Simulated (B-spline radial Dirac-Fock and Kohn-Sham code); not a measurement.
## Diagram lines of Db⁷¹⁺

System: Db⁷¹⁺, configuration [Ar] 3d10 4s2 4p4 (predicted ground configuration).

The computed values come from a radial finite-basis atomic code: relaxed Dirac-Fock hole states (ΔSCF) with Breit and QED corrections and a finite nucleus. A line energy is the difference of two single-hole energies; the list is a selection of electric-dipole transitions between resolved j subshells. Correlation and solid-state effects are left out.

```
       line  energy (keV)  wavelength (Å)
 Kβ3 (K-M2)       153.008        0.081031
 Kα2 (K-L2)       129.903        0.095443
Lγ5 (L2-N1)        29.366         0.42221
Lβ1 (L2-M4)        25.626         0.48382
Lβ4 (L1-M2)        24.107         0.51431
 Lη (L2-M1)        22.659         0.54717
```
